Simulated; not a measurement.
Isolated molecules relaxed with PBE0-D4/def2-TZVP; ΔE leaves out vibrations. CCSD(T)/CBS is the MP2 limit (def2-TZVPP, def2-QZVPP) plus CCSD(T) − MP2 in def2-TZVPP, frozen cores. DFT in def2-TZVPP. B3LYP here is the variant with VWN-RPA as its local correlation; programs differ in this. Each species was taken in one conformer, which may not be the lowest.

Consider the redistribution: `C[O][Al]([NH2])[SiH3]` + `[AlH2][SiH2]S` → `[NH2][AlH][SiH3]` + `C[O][AlH][SiH2]S`.

```
             level  ΔE (kcal/mol)  difference from CCSD(T)/CBS
           PBE0-D4           -2.7                         -0.2
          B3LYP-D4           -2.7                         -0.2
           ωB97X-V           -2.5                          0.0
           ωB97M-V           -2.8                         -0.3
               PBE           -3.4                         -0.9
            r2SCAN           -2.8                         -0.3
              PBE0           -2.6                         -0.1
             B3LYP           -2.6                         -0.1
    MP2/def2-TZVPP           -2.6                         -0.1
SCS-MP2/def2-TZVPP           -2.2                          0.3
   CCSD/def2-TZVPP           -2.0                          0.5
CCSD(T)/def2-TZVPP           -2.4                          0.1
    MP2/def2-QZVPP           -2.6                         -0.1
SCS-MP2/def2-QZVPP           -2.2                          0.3
     MP2/CBS(def2)           -2.7                         -0.2
    CCSD/CBS(def2)           -2.0                          0.5
       CCSD(T)/CBS           -2.5                            0
```

Largest T1 diagnostic among the species: 0.013.

From PBE to PBE0 (25 % exact exchange), in def2-TZVPP and without D4, ΔE moves by +0.8 kcal/mol. In def2-TZVPP, CCSD(T) changes the Hartree–Fock value by −1.9 kcal/mol (the triples alone add −0.4 kcal/mol) and MP2 changes it by −2.1 kcal/mol.

CCSD(T)/CBS has its own doubt, a few kJ/mol and more with outer-core shells, so smaller differences from it don't rank the levels.

Wall times of runs on species here (8 to 13 atoms): PBE0-D4/def2-TZVPP single point (4 runs), 2.2 to 5.5 s each; B97M-V/def2-TZVPP single point (3 runs), 6 to 11 s each; wB97X-V/def2-TZVPP single point (4 runs), 6 to 11 s each; MP2/def2-QZVPP single point (4 runs), 13 to 31 s each; PBE0-D4/def2-TZVP relaxation (4 runs), 23 s to 2.6 min each; CCSD(T)/def2-TZVPP single point (4 runs), 28 s to 4.2 min each. They ran on 2 to 4 threads of various AMD EPYC and Arm Neoverse processors. The hosts were shared, and the program was a development build.
